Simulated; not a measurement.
A geometry optimisation was started from the structure below. TiCl2(OSiH3) (intended: SMILES [SiH3][O][Ti]([Cl])[Cl]), torsions set: Cl2-Ti1-O4-Si5 = 120 deg, Ti1-O4-Si5-H6 = 180 deg.

```xyz
8

Ti     0.7489     0.2105     1.5380
Cl     0.7365    -1.0875     3.2106
Cl     1.8486     2.0009     1.7934
O      0.1942    -0.2457    -0.0118
Si    -0.7014    -0.2212    -1.3666
H     -0.2093    -1.3046    -2.2352
H     -0.5205     1.0977    -1.9865
H     -2.0968    -0.4503    -0.9420
```
Charge 0, spin multiplicity 2.

The numbers are results of PBE0/def2-TZVP, unrestricted, not measurements.

After 11 energy evaluations the energy has fallen by 8.15 kcal/mol and the intended bonds are there. The end point (C1): very flat minimum (lowest mode 8i cm⁻¹; its symmetry is not resolved). The Ti–O–Si unit, bent at the start, has become essentially linear, so the two set torsions are no longer defined.

Final geometry:
```xyz
8

Ti     0.8754     0.2547     1.6064
Cl     0.7051    -1.2789     3.1900
Cl     2.0711     2.0913     1.8978
O      0.0327     0.0063     0.0619
Si    -0.7500    -0.2186    -1.3754
H     -0.1149    -1.3505    -2.0938
H     -0.6435     1.0203    -2.1844
H     -2.1757    -0.5247    -1.1027
```

At the end point <S²> = 0.75. The multiplicity was held at 2; other spin states were not compared, and one may lie lower. Bonds are judged by distance (1.2 times the sum of covalent radii, 1.32 for bridging hydrogen, 1.5 where pieces are held stiffly; atoms across a flat four-ring of two O, N, S or halogen bridges, and doubly bridged s-block atoms, are not joined).

The first relaxation and Hessian took about 29 core-minutes (a rough figure).
